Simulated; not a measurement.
Results of a calculation; reference values are marked as such.
All-electron atom: Fm I in [Rn] 5f11 6d1 7s1 7p1 (not the ground configuration). Code: a radial shooting solver on a logarithmic mesh with Libxc functionals. Model: scalar-relativistic Kohn-Sham, SCAN, spin-polarised, spherical densities, finite nucleus; open shells are filled with parallel spins first (spin-orbit coupling, left out, can overturn this in heavy ions); meta-GGA in the generalised Kohn-Sham scheme; Fermi nuclear charge, rms radius 5.89 fm (estimated from 0.836 A^(1/3) + 0.57 fm).

X-ray form factor f0, the Fourier transform of the density (f0(0) = 100):

| sin(theta)/lambda (1/angstrom) | f0 (electrons) |
|---|---|
| 0.05 | 98.266 |
| 0.1 | 94.457 |
| 0.15 | 90.010 |
| 0.2 | 85.290 |
| 0.25 | 80.490 |
| 0.3 | 75.818 |
| 0.4 | 67.393 |
| 0.5 | 60.416 |
| 0.6 | 54.674 |
| 0.8 | 45.765 |
| 1 | 39.162 |
| 1.25 | 32.899 |
| 1.5 | 27.883 |
| 2 | 20.254 |

Run time: the run behind this took 0.38 s (wall time) on one thread (processor not recorded).
